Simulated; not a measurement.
Hs I, configuration [Rn] 5f14 6d6 7s2 (the NIST ground configuration). Calculated with a radial shooting solver on a logarithmic mesh with Libxc functionals: scalar-relativistic Kohn-Sham, PBEsol, spin-polarised, spherical densities, finite nucleus; open shells are filled with parallel spins first (spin-orbit coupling, left out, can overturn this in heavy ions); Fermi nuclear charge, rms radius 5.97 fm (estimated from 0.836 A^(1/3) + 0.57 fm).

Normalised radial functions P(r) = r R(r), r in bohr:

r,5f down,7s up,7s down
0.002621,0.0000,0.0598,0.0561
0.003076,0.0000,0.0608,0.0571
0.003609,0.0000,0.0607,0.0569
0.004202,0.0000,0.0592,0.0556
0.004931,0.0000,0.0559,0.0525
0.005787,0.0001,0.0504,0.0473
0.006736,0.0001,0.0428,0.0402
0.007905,0.0002,0.0321,0.0301
0.009277,0.0003,0.0184,0.0173
0.0108,0.0006,0.0028,0.0026
0.01267,0.0010,-0.0160,-0.0150
0.01487,0.0018,-0.0361,-0.0338
0.01731,0.0030,-0.0549,-0.0515
0.02032,0.0052,-0.0722,-0.0677
0.02384,0.0088,-0.0839,-0.0787
0.02776,0.0144,-0.0867,-0.0813
0.03257,0.0238,-0.0778,-0.0730
0.03823,0.0386,-0.0549,-0.0515
0.0445,0.0601,-0.0204,-0.0191
0.05222,0.0933,0.0255,0.0239
0.06129,0.1411,0.0729,0.0684
0.07135,0.2028,0.1079,0.1012
0.08372,0.2864,0.1206,0.1132
0.09825,0.3873,0.0979,0.0918
0.1144,0.4923,0.0418,0.0392
0.1342,0.5975,-0.0413,-0.0387
0.1575,0.6738,-0.1216,-0.1141
0.1834,0.6923,-0.1628,-0.1528
0.2152,0.6261,-0.1415,-0.1327
0.2525,0.4523,-0.0496,-0.0465
0.294,0.1872,0.0755,0.0709
0.345,-0.1712,0.1906,0.1789
0.4049,-0.5581,0.2271,0.2130
0.4713,-0.8886,0.1582,0.1482
0.5531,-1.1346,-0.0051,-0.0053
0.6491,-1.2375,-0.1948,-0.1833
0.7556,-1.2020,-0.3215,-0.3017
0.8867,-1.0551,-0.3377,-0.3157
1.041,-0.8443,-0.2180,-0.2017
1.211,-0.6295,-0.0081,-0.0034
1.422,-0.4243,0.2530,0.2420
1.668,-0.2617,0.4881,0.4626
1.942,-0.1518,0.6404,0.6079
2.279,-0.0779,0.7039,0.6752
2.675,-0.0359,0.6729,0.6590
3.114,-0.0154,0.5782,0.5832
3.654,-0.0055,0.4423,0.4647
4.288,-0.0017,0.3027,0.3348
4.992,-0.0005,0.1902,0.2231
5.858,-0.0001,0.1039,0.1311
6.874,0.0000,0.0496,0.0683
8.003,0.0000,0.0213,0.0323
9.391,0.0000,0.0073,0.0125

5f down: eigenvalue -42.520 eV, 1 radial node at r = 0.321 bohr, <r> = 0.799 bohr, 90 % of the charge inside 1.22 bohr. 7s up: eigenvalue -8.379 eV, 6 radial nodes at r = 0.0111, 0.0479, 0.124, 0.269, 0.551, 1.22 bohr, <r> = 2.73 bohr, 90 % of the charge inside 4.00 bohr. 7s down: eigenvalue -6.716 eV, 6 radial nodes at r = 0.0111, 0.0479, 0.124, 0.269, 0.550, 1.21 bohr, <r> = 2.86 bohr, 90 % of the charge inside 4.24 bohr.

The run behind this needed 5.7 s of wall time on one thread (processor not recorded).
